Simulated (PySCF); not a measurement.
# Correlation energy of Zn²⁺ (zinc, charge +2)

[Ar] 3d9 4s1, high-spin 3D determinant (an excited configuration). Calculation: PySCF 2.14, in x2c-TZVPPall with one added diffuse shell each of s, p, d, f type (7s6p5d3f1g, 80 functions); the spin-free X2C one-electron Hamiltonian (Gaussian nucleus). Frozen: [Ar]; 10 electrons correlated.

| level | correlation energy (mhartree) |
| --- | --- |
| CCSD | -324.85 |
| (T) | -6.23 |
| CCSD(T) | -331.08 |

Diagnostics: T1 = 0.0072, D1 = 0.0183, largest double amplitude 0.013.

Cost of the coupled-cluster step: of the order of 18 core-seconds, for 10 correlated electrons.

Iterations:

```
CC2 = 0
CCSD nocc = (np.int64(6), np.int64(4)), nmo = (71, 71)
frozen orbitals [[0, 1, 2, 3, 4, 5, 6, 7, 8], [0, 1, 2, 3, 4, 5, 6, 7, 8]]
max_cycle = 100
direct = 0
conv_tol = 1e-08
conv_tol_normt = 1e-06
diis_space = 8
diis_start_cycle = 0
Init t2, MP2 energy = -0.342398276128492
Init E_corr(UCCSD) = -0.342398276142903
cycle = 1  E_corr(UCCSD) = -0.31982043381128  dE = 0.0225778423  norm(t1,t2) = 0.0401165
cycle = 2  E_corr(UCCSD) = -0.325159879760335  dE = -0.00533944595  norm(t1,t2) = 0.0110786
cycle = 3  E_corr(UCCSD) = -0.324581750118506  dE = 0.000578129642  norm(t1,t2) = 0.0044561
cycle = 4  E_corr(UCCSD) = -0.324813935131627  dE = -0.000232185013  norm(t1,t2) = 0.00159933
cycle = 5  E_corr(UCCSD) = -0.324860484870581  dE = -4.6549739e-05  norm(t1,t2) = 0.000412105
cycle = 6  E_corr(UCCSD) = -0.324845272844496  dE = 1.52120261e-05  norm(t1,t2) = 0.000149743
cycle = 7  E_corr(UCCSD) = -0.324844497331202  dE = 7.75513294e-07  norm(t1,t2) = 4.46929e-05
cycle = 8  E_corr(UCCSD) = -0.324845793483486  dE = -1.29615228e-06  norm(t1,t2) = 1.34072e-05
cycle = 9  E_corr(UCCSD) = -0.324845359345869  dE = 4.34137618e-07  norm(t1,t2) = 3.8089e-06
cycle = 10  E_corr(UCCSD) = -0.324845329869174  dE = 2.9476695e-08  norm(t1,t2) = 9.99266e-07
cycle = 11  E_corr(UCCSD) = -0.324845370507894  dE = -4.06387208e-08  norm(t1,t2) = 3.05266e-07
cycle = 12  E_corr(UCCSD) = -0.324845362276348  dE = 8.23154611e-09  norm(t1,t2) = 9.97547e-08
UCCSD converged
E(UCCSD) = -1793.375384203259  E_corr = -0.3248453622763484
UCCSD(T) correction = -0.00623368838467388
```
